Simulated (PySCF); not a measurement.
Electric field gradients and quadrupole coupling constants

Compound: C₆H₉PS.
Geometry (GFN2-xTB, Å), atoms numbered from 1 in this order:
```xyz
17
C6H9PS angstrom
C     -1.968   -0.457    0.911
C     -1.370    0.377   -0.224
C      0.083    0.640    0.013
S      0.494    1.999    1.005
C      2.183    1.730    0.948
P      2.760    0.402    0.055
C      1.126   -0.111   -0.432
C      0.942   -1.318   -1.305
H     -1.448   -1.407    1.005
H     -3.020   -0.654    0.720
H     -1.880    0.077    1.855
H     -1.904    1.328   -0.288
H     -1.496   -0.149   -1.173
H      2.800    2.426    1.488
H      0.320   -2.065   -0.814
H      0.464   -1.043   -2.246
H      1.908   -1.765   -1.528
```

Field gradients from the PBE0/pcSseg-1 density (PySCF, non-relativistic), principal values in atomic units, ordered |Vxx| ≤ |Vyy| ≤ |Vzz|:

```json
{"atom": "S4", "Vxx": "-0.4213", "Vyy": "-1.3202", "Vzz": "1.7414"}
```

Question: Find the asymmetry η = (Vxx − Vyy)/Vzz and the couplings χ = eQV/h (234.96 MHz × Q in barn × V in au), with Q(33S) = −0.0678 b.

Answer: 
```tsv
atom	environment	nucleus	η	χzz (MHz)	χxx (MHz)	χyy (MHz)
S4	thiophene-type sulfur	33S	0.52	-27.74	6.71	21.03
```

The tensor is traceless: Vxx + Vyy + Vzz = 0.

Question: What is Vzz at S4 in SI units (1 au = 9.71736 × 10²¹ V/m²)?

Answer: 1.7414 au = 16.922 × 10²¹ V/m².

Question: And the gradient at the other heavy atoms, for which no coupling is worked out here?

Answer: 
```
atom                        environment  Vzz (au)     η
  C1                      methyl carbon     0.088  0.06
  C2               benzylic-type carbon     0.085  0.87
  C3        substituted aromatic carbon    -0.252  0.13
  C5  aromatic CH next to a ring sulfur    -0.264  0.05
  P6           phosphorus bonded to 2 C    -1.159  0.03
  C7        substituted aromatic carbon     0.213  0.23
  C8               benzylic-type carbon     0.084  0.24
```

Question: What couplings would deuterons (Q(2H) = 0.00286 b) have in place of the hydrogens, at this geometry?

Answer: 
```
atom  bonded to  bond length (Å)  Vzz (au)     η  χzz (kHz)
  H9         C1            1.088    0.3141  0.03        211
 H10         C1            1.087    0.3160  0.02        212
 H11         C1            1.088    0.3121  0.03        210
 H12         C2            1.092    0.3004  0.03        202
 H13         C2            1.092    0.3028  0.03        203
 H14         C5            1.076    0.3429  0.09        230
 H15         C8            1.089    0.3120  0.02        210
 H16         C8            1.090    0.3102  0.02        208
 H17         C8            1.088    0.3112  0.04        209
```

Geometry: GFN2-xTB, one conformer, isolated molecule. GFN2-xTB bond lengths can be off by several hundredths of an ångström, more for odd bonds, and the gradients follow them. The small basis limits the accuracy of the gradients.

Cost: the PBE0/pcSseg-1 NMR shielding run behind this (17 atoms in its input) took 1.9 min (wall time) on one thread (processor not recorded).
